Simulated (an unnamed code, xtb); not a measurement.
PBE against PBE0 for Ga2(mu-F)2H4, multiplicity 1. Each level is taken at its own relaxed geometries (xtb for GFN2-xTB; the unnamed code for the rest; where no basis is named, def2-TZVP; DFT functionals carry a dispersion term only where D3 is named).

The structure compared is the lowest at PBE0 among those that both levels reach and that pass the checks made (modes over 15 cm⁻¹, clear bonding, no singlet with degenerate open orbitals and, where defined, T1 under 0.022 for singlets or 0.03 for open shells and <S²> within 0.1 of the pure value). Its geometry at PBE0:

```xyz
8

Ga     1.4863     0.0810    -0.1442
Ga    -1.4864    -0.0810     0.1442
F     -0.0792     1.2326    -0.1234
H      2.2115     0.2696     1.2151
H      1.9441    -0.0436    -1.6222
F      0.0798    -1.2318     0.1310
H     -1.9533     0.0402     1.6196
H     -2.2028    -0.2671    -1.2202
```
Charge 0, spin multiplicity 1.

```json
[
 {"quantity": "mean F–Ga bond (Å)", "GFN2-xTB": "1.997", "PBE": "1.972", "PBE0": "1.944", "PBE − PBE0": "+0.029"},
 {"quantity": "mean Ga–H bond (Å)", "GFN2-xTB": "1.530", "PBE": "1.561", "PBE0": "1.552", "PBE − PBE0": "+0.008"},
 {"quantity": "highest mode (cm⁻¹)", "GFN2-xTB": "1786", "PBE": "1993", "PBE0": "2052", "PBE − PBE0": "-59"},
 {"quantity": "harmonic zero-point energy (kcal/mol)", "GFN2-xTB": "16.82", "PBE": "20.31", "PBE0": "21.11", "PBE − PBE0": "-0.80"}
]
```

From another start both end in a higher minimum:
- positions of Ga2 and F3 exchanged: PBE and PBE0 give nearly the same Cs structure, though at PBE its long F–H bond (1.06 Å) falls just past the distance limit for a bond; at PBE0 it has lost Ga–F, Ga–F, Ga–H; formed Ga–Ga, F–H (bonds: 2 F–Ga, 1 F–H, 1 Ga–Ga, 3 Ga–H) (Cs minimum, +32.1 kcal/mol above the structure compared).

The ab initio and DFT runs are restricted. Only some starts were tried; other isomers or loose complexes may lie lower. Modes are matched by rank, not by symmetry. 

PBE0 is itself an approximate functional, so these are differences between two approximations. Differences are taken before rounding.
Bonds are judged by distance (1.2 times the sum of covalent radii, 1.32 for bridging hydrogen, 1.5 where pieces are held stiffly; atoms across a flat four-ring of two O, N, S or halogen bridges, and doubly bridged s-block atoms, are not joined).
